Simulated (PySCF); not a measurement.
An unknown is described by computed data only.

Formula: C5H7O2P.

- Triplet: lowest triplet excitation (Tamm–Dancoff): 4.22 eV [TDA CAM-B3LYP/def2-SVPD]
- Polarisability: 90.7 au [CAM-B3LYP/def2-SVPD]
- Rotational structure: rotational constants A, B, C: 2.719, 1.007, 0.896 GHz [PBE0-D3(BJ)/def2-SVP]
- UV, first state: lowest singlet excitation: 5.74 eV (216 nm, f = 0.001) [TDDFT CAM-B3LYP/def2-SVPD]
- Dipole: 3.54 D [CAM-B3LYP/def2-SVPD]
- 13C NMR: chemical shifts (computed TMS as zero) by class: 142.2 (1 C), 140.2 (1 C), 103.0 (1 C), 78.9 (1 C), 4.8 (1 C) ppm [GIAO B3LYP/pcSseg-1]
- NMR, other nuclei: isotropic shieldings of nuclei other than C and H, by class: 180 (1 O), 210 (1 O), 306 (1 P) ppm [GIAO B3LYP/pcSseg-1]

Gas-phase values; electronic properties from PySCF, density fitting. Levels stand in brackets. Isolated species at its PBE0-D3(BJ)/def2-SVP geometry (one conformer only). NMR classes are plain means over equivalent atoms (diastereotopic ones count apart unless rotation or inversion swaps them), as if these changed places fast.

Problem. What is the compound? Reason from the data.

Solution. Numbering: `[CH2:1]=[CH:2][P@:3](=[O:4])([OH:5])[C:6]#[C:7][CH3:8]`. 5 carbons fall into 5 classes; from least to most shielded: terminal =CH2 carbon [C1] (142.2 ppm), alkene CH carbon [C2] (140.2 ppm), alkyne carbon [C7] (103.0 ppm), alkyne carbon [C6] (78.9 ppm), propargylic carbon [C8] (4.8 ppm). The other shieldings belong to: 180 ppm, phosphoryl oxygen [O4]; 210 ppm, hydroxyl oxygen [O5]; 306 ppm, phosphoryl phosphorus [P3]. The optimised geometry has point group C1 and is an asymmetric top. Structure: `CC#C[P@@](=O)(O)C=C`. Computed isomers that give other values at the same levels: `C#C[P@@](C)(=O)C(C)=O` (rotational constant A: 2.004 GHz; this holds for the one conformer computed); `COc1cpc(C)o1` (rotational constant A: 3.176 GHz; this holds for the one conformer computed). The assignments are read from this structure; whether some other isomer fits the data as well wasn't checked. The mirror image fits equally.

The values belong to the conformer `[CH2:1]=[CH:2][P@:3](=[O:4])([OH:5])[C:6]#[C:7][CH3:8]`: C1–C2–P3–O4 -5°, H–O5–P3–C2 137°.

Wall-clock times with 15 atoms in the input: B3LYP/pcSseg-1 NMR shielding, 31 s; PBE0-D3(BJ)/def2-SVP geometry optimisation (3 runs), 38 s to 2 min each; TDDFT CAM-B3LYP/def2-SVPD, 6.3 min. They ran on one thread of Arm Neoverse V1 or Intel Xeon 6975P-C (where recorded). The times give a sense of scale, and aren't a controlled comparison. Some hosts were shared with other jobs, which can slow a run.
